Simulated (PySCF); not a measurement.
**Excited states of SMILES N#Cc1ccc(C=O)cc1, C8H5NO**

Computed, not measured: TDA CAM-B3LYP/aug-cc-pVDZ excited states, vertical, gas phase (PySCF). Geometry: PBE0-D3(BJ)/def2-SVP.

Input:
```
{"job": {"kind": "states", "xc": "CAM-B3LYP", "basis": "aug-cc-pVDZ", "tda": true, "soc": true, "nstates": 6, "ntriplets": 5, "nquad": 4}, "charge": 0, "multiplicity": 1}
N      4.112708     0.182842     0.558042
C      2.967789     0.177375     0.376735
C      1.552811     0.170460     0.152637
C      0.865170     1.384799    -0.019128
C     -0.503493     1.374315    -0.235669
C     -1.196763     0.158713    -0.282784
C     -2.662003     0.156106    -0.515003
O     -3.322085     1.150352    -0.671552
C     -0.510819    -1.046893    -0.111714
C      0.861287    -1.048963     0.105919
H      1.417785     2.325171     0.019984
H     -1.067435     2.299729    -0.372931
H     -3.129098    -0.861650    -0.535808
H     -1.059827    -1.992114    -0.149928
H      1.406351    -1.984679     0.240646
```
Coordinates are in Å.

Command: `OMP_NUM_THREADS=1 python excited_run.py task.json out`

Task: What does the run print?

Result: H and L stand for HOMO and LUMO.
```
coarse grid: 13936 points
cycle   1  E = -437.4240324337  dE =  2.134e+00  |g| = 8.945e-01  |ddm| = 5.898e+01
cycle   2  E = -437.0410445122  dE =  3.830e-01  |g| = 1.685e+00  |ddm| = 1.239e+01
cycle   3  E = -437.6081173630  dE = -5.671e-01  |g| = 5.789e-02  |ddm| = 8.390e+00
cycle   4  E = -437.6086187572  dE = -5.014e-04  |g| = 4.888e-02  |ddm| = 6.742e-01
cycle   5  E = -437.6091924599  dE = -5.737e-04  |g| = 1.447e-02  |ddm| = 5.256e-01
cycle   6  E = -437.6092287075  dE = -3.625e-05  |g| = 7.687e-03  |ddm| = 9.613e-02
cycle   7  E = -437.6092421671  dE = -1.346e-05  |g| = 2.026e-03  |ddm| = 5.684e-02
cycle   8  E = -437.6092432950  dE = -1.128e-06  |g| = 9.203e-04  |ddm| = 1.999e-02
final grid: 138728 points
cycle   9  E = -437.6391750022  dE = -2.052e-05  |g| = 2.993e-03  |ddm| = 1.042e+00
cycle  10  E = -437.6391750015  dE =  6.883e-10  |g| = 3.245e-03  |ddm| = 8.655e-02
cycle  11  E = -437.6391775523  dE = -2.551e-06  |g| = 9.325e-04  |ddm| = 3.370e-02
cycle  12  E = -437.6391777274  dE = -1.752e-07  |g| = 2.588e-04  |ddm| = 5.878e-03
cycle  13  E = -437.6391777409  dE = -1.351e-08  |g| = 8.743e-05  |ddm| = 2.551e-03
cycle  14  E = -437.6391777428  dE = -1.900e-09  |g| = 2.932e-05  |ddm| = 8.216e-04
cycle  15  E = -437.6391777430  dE = -2.111e-10  |g| = 1.015e-05  |ddm| = 2.048e-04
converged SCF energy = -437.6391777430

Singlet excitations
state   eV       nm        f     d(h-e)  d(exc)  Lambda  PR(NTO)  |dmu|/D   mu/D   main configurations
  1   3.7566   330.0   0.00016   1.199   2.797   0.410   1.005    3.498    5.532   H-1->L 0.82, H-1->L+5 0.14
  2   4.9130   252.4   0.02902   0.350   3.057   0.598   1.655    1.093    2.070   H-2->L 0.72, H->L+1 0.25
  3   5.3048   233.7   0.55089   0.853   3.435   0.776   1.270    2.441    1.994   H->L 0.88
  4   6.2581   198.1   0.00000   1.746   3.486   0.324   1.063    5.667    4.175   H-3->L 0.82
  5   6.4297   192.8   0.00035   2.858   3.885   0.185   1.006                     H-1->L+1 0.95
  6   6.7120   184.7   0.25422   1.044   3.307   0.595   2.051                     H->L+1 0.60, H-2->L 0.21

Triplet excitations (Tamm-Dancoff)
state   eV     d(h-e)  d(exc)  Lambda  PR(NTO)   main configurations
  1   3.2168   1.069   2.660   0.407   1.006   H-1->L 0.78, H-1->L+5 0.17
  2   3.3624   0.289   3.047   0.778   1.247   H->L 0.86
  3   4.0355   0.242   2.977   0.586   1.049   H-2->L 0.94
  4   4.6063   0.090   2.627   0.850   1.198   H-2->L+1 0.87
  5   5.1482   0.213   2.945   0.625   1.080   H->L+1 0.92
S1 - T1 = 0.5398 eV

Spin-orbit couplings |<S|Hso|T>| (cm-1)
             T1       T2       T3       T4       T5
S0       48.315    0.059    0.006    0.012    0.067
S1        0.100   14.901    1.015    5.429    4.739
S2        0.882    0.063    0.006    0.012    0.001
S3       14.417    0.003    0.069    0.001    0.029
S4        3.077    6.981    1.227    2.553    1.204
S5        0.104    1.058    1.673    1.750   11.392
S6        3.950    0.001    0.001    0.063    0.004
T1 sublevels (cm-1): 0.000 0.000 0.265   radiative rates (1/s): 7.71e-05 0.156 1.02e+03
```

It took 53 s wall time on 1 thread of an AMD EPYC 9R14, shared host, peak memory 1.2 GiB.
